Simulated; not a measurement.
Values are calculated unless marked as measured or tabulated.
All-electron atom: Ho III in [Kr] 4d10 4f11 5s1 5p6 5f1 (not the ground configuration). Level of theory: scalar-relativistic Kohn-Sham, SCAN, spin-polarised, spherical densities, finite nucleus; open shells are filled with parallel spins first (spin-orbit coupling, left out, can overturn this in heavy ions); meta-GGA in the generalised Kohn-Sham scheme; Fermi nuclear charge, rms radius 5.2022 fm (a radial shooting solver on a logarithmic mesh with Libxc functionals).

Normalised radial functions P(r) = r R(r), r in bohr:

```
   r/bohr * 5s up, o 5p up, + 5p down (the largest magnitude, 1.04, reaches the edge; | marks zero, & curves that meet)
 0.001029                             &*
 0.001208                             &*
 0.001418                             & *
 0.001664                             & *
 0.001952                             & *
 0.002309                             & *
  0.00271                             &  *
  0.00318                             &  *
 0.003732                             &  *
  0.00438                             &  *
  0.00514                             &   *
 0.006032                             |&  *
 0.007078                             |&  *
 0.008306                             |&  *
 0.009748                             |&  *
  0.01144                             | & *
  0.01342                             | & *
  0.01588                             |  &
  0.01863                             | *&
  0.02187                             |*  &
  0.02566                             *   &
  0.03012                           * |    &
  0.03534                         *   |    +o
  0.04147                        *    |     &
  0.04867                       *     |     &
  0.05711                      *      |    &
  0.06702                       *     |   &
  0.07865                        *    | &
   0.0923                           *&|
   0.1083                          &  | *
   0.1281                       &     |     *
   0.1504                     &       |        *
   0.1764                     &       |         *
   0.2071                       &     |       *
    0.243                           & |  *
   0.2852                         *   |  &
   0.3346                  *          |       &
   0.3927               *             |           &
   0.4608                *            |           &
   0.5408                     *       |        &
   0.6346                             | &
   0.7447                      &      |            *
    0.874              &              |                     *
    1.034       &                     |                          *
    1.213    &                        |                          *
    1.424     &                       |                      *
    1.671        &                    |                 *
    1.961             &               |           *
    2.301                  &          |      *
      2.7                      +o     |  *
    3.169                          &  |*
    3.718                            &*
    4.364                            +&
    5.121                             &
    6.009                             &
    7.108                             &
    8.342                             &
    9.789                             &
    11.49                             &
    13.48                             &
    15.82                             &
    18.56                             &
```

5s up: eigenvalue -76.122 eV, 4 radial nodes at r = 0.0251, 0.0994, 0.259, 0.615 bohr, <r> = 1.25 bohr, 90 % of the charge inside 1.80 bohr. 5p up: eigenvalue -50.199 eV, 3 radial nodes at r = 0.0894, 0.262, 0.660 bohr, <r> = 1.46 bohr, 90 % of the charge inside 2.12 bohr. 5p down: eigenvalue -48.235 eV, 3 radial nodes at r = 0.0894, 0.262, 0.661 bohr, <r> = 1.47 bohr, 90 % of the charge inside 2.16 bohr.

Cost: the run behind this took 0.3 s of wall time on one thread (processor not recorded).
